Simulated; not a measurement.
Calculated with an electronic-structure code (gas phase, PBE0-D4/def2-TZVP geometries, no zero-point term in ΔE). CCSD(T)/CBS is the MP2 limit (def2-TZVPP, def2-QZVPP) plus CCSD(T) − MP2 in def2-TZVPP, frozen cores. This one scheme is used for every species. DFT in def2-TZVPP. B3LYP here is the variant with VWN-RPA as its local correlation; programs differ in this. One conformer a species, not always the lowest.

`C[SiH]1[SiH2]CS1` + `OB(O)F` → `F[SiH]1[SiH2]CS1` + `CB(O)O`  (redistribution)

`C[SiH]1[SiH2]CS1`:

Cartesian coordinates in Å:
```
C 1.066 0.341 -1.911
Si 0.563 0.879 -0.193
Si 0.148 -0.710 1.450
C -1.671 -0.497 0.946
S -1.570 1.127 0.083
H 2.142 0.145 -1.948
H 0.537 -0.565 -2.212
H 0.839 1.128 -2.636
H 1.313 2.116 0.160
H 0.364 -0.176 2.822
H 0.672 -2.106 1.402
H -2.373 -0.419 1.778
H -2.030 -1.263 0.258
```

`OB(O)F`:

Cartesian coordinates in Å:
```
O -0.990 0.489 -0.142
B 0.133 -0.277 -0.069
O 1.263 0.179 0.516
F 0.147 -1.509 -0.578
H -1.719 0.046 -0.582
H 1.167 1.071 0.855
```

`F[SiH]1[SiH2]CS1`:

Cartesian coordinates in Å:
```
F 0.926 1.626 -1.958
Si 0.742 1.329 -0.393
Si -1.104 0.062 0.212
C 0.144 -1.372 0.216
S 1.729 -0.436 0.292
H 1.218 2.557 0.288
H -1.552 0.358 1.599
H -2.301 -0.114 -0.657
H 0.119 -1.983 -0.687
H 0.079 -2.026 1.087
```

`CB(O)O`:

```xyz
9

C     0.193    0.034    1.227
B    -0.058   -0.031   -0.317
O     0.971   -0.430   -1.130
O    -1.289    0.333   -0.796
H     0.938   -0.694    1.550
H     0.579    1.025    1.490
H    -0.727   -0.111    1.796
H     0.781   -0.430   -2.070
H    -1.388    0.303   -1.750
```

Task: Is it downhill or uphill in electronic energy at CCSD(T)/CBS, and by how much? (Estimate.)

Result: the program gave: Uphill: ΔE = +2.5 kcal/mol.

Task: What do these levels give: PBE-D4, B3LYP-D4, ωB97X-V, PBE, MP2/def2-TZVPP, HF/def2-QZVPP? (An estimate is asked.)

Result: Computed: PBE-D4 3.0, B3LYP-D4 2.8, ωB97X-V 2.6, PBE 2.4, MP2/def2-TZVPP 3.5, HF/def2-QZVPP 3.5 kcal/mol.

Largest T1 diagnostic among the species: 0.013.

The D4 term adds +1.0 kcal/mol with B3LYP and +0.6 kcal/mol with PBE0; it sums over pairs of atoms, weighted by their polarisabilities, and B3LYP, whose exchange is more repulsive, gets the larger term. From PBE to PBE0 (25 % exact exchange), in def2-TZVPP and without D4, ΔE moves by +1.2 kcal/mol.

Wall-clock times of runs on species here (6 to 13 atoms): PBE-D4/def2-TZVPP single point (4 runs), 1.2 to 3 s each; B3LYP-D4/def2-TZVPP single point (4 runs), 1.8 to 6 s each; wB97X-V/def2-TZVPP single point (4 runs), 3.3 to 9 s each; MP2/def2-QZVPP single point (3 runs), 6 to 25 s each; PBE0-D4/def2-TZVP relaxation (4 runs), 10 to 83 s each; PBE0-D4/def2-TZVP vibrational analysis (3 runs), 36 s to 3.3 min each. They ran on 2 to 4 threads of Arm Neoverse V1 or Intel Xeon 6975P-C (where recorded). Some hosts were shared, so the times are rough. The program was a development build.
